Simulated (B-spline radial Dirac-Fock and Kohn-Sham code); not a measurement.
## The Ca-like isoelectronic sequence (20 electrons), Z = 84 to 99

Model: Dirac-Fock (average of configuration) total-energy differences with a finite nucleus, the Breit interaction including its frequency dependence, and self-energy and vacuum-polarisation corrections. Program: an atomic code on a B-spline grid. Binding energies in eV, tabulated ground configurations ([Ar] 3d2 throughout). The model has no electron correlation.

```
  ion        1s    3p1/2    3p3/2  outermost level  NIST ionisation energy
Po⁶⁴⁺   98091.5   8141.2   7507.3      7103.3 (3d)               7191 ± 24
At⁶⁵⁺  100840.8   8401.8   7729.5      7315.7 (3d)               7410 ± 30
Rn⁶⁶⁺  103638.4   8667.8   7955.1      7531.4 (3d)               7630 ± 40
Fr⁶⁷⁺  106493.8   8939.4   8184.2      7750.3 (3d)               7850 ± 40
Ra⁶⁸⁺  109403.7   9216.6   8416.8      7972.5 (3d)               8080 ± 50
Ac⁶⁹⁺         ?        ?        ?                ?                       ?
Th⁷⁰⁺  115392.8   9788.3   8892.3      8426.4 (3d)               8550 ± 60
Pa⁷¹⁺  118479.8  10083.1   9135.3      8658.2 (3d)               8780 ± 60
 U⁷²⁺  121616.2  10384.0   9381.8      8893.3 (3d)               9030 ± 70
Np⁷³⁺  124826.9  10691.2   9631.8      9131.6 (3d)               9270 ± 90
Pu⁷⁴⁺  128086.7  11004.8   9885.4      9373.2 (3d)               9520 ± 90
Am⁷⁵⁺  131418.4  11324.9  10142.5      9618.0 (3d)              9770 ± 100
Cm⁷⁶⁺  134823.1  11651.8  10403.2      9866.1 (3d)             10020 ± 110
Bk⁷⁷⁺  138290.1  11985.6  10667.5     10117.5 (3d)             10280 ± 120
Cf⁷⁸⁺  141824.7  12326.5  10935.3     10372.2 (3d)             10550 ± 120
Es⁷⁹⁺  145432.3  12674.6  11206.8     10630.2 (3d)             10810 ± 140
```

Problem. Fill in the row of Ac⁶⁹⁺.

Solution. 1s 112372.6, 3p1/2 9499.5, 3p3/2 8652.8, outermost 8197.8 (3d), NIST 8310 ± 50 eV.

NIST's values are for the lowest levels; a dash marks a value that is missing or belongs to another shell. Their kind here: theoretical. Where a p, d or f shell is open in either ion the computed value averages over both j values and all terms, while the table refers to the lowest levels; that difference holds spin-orbit splitting (largest in heavy or highly charged ions), term energies where several electrons share open shells, and correlation, and it can reach 10 % or more.
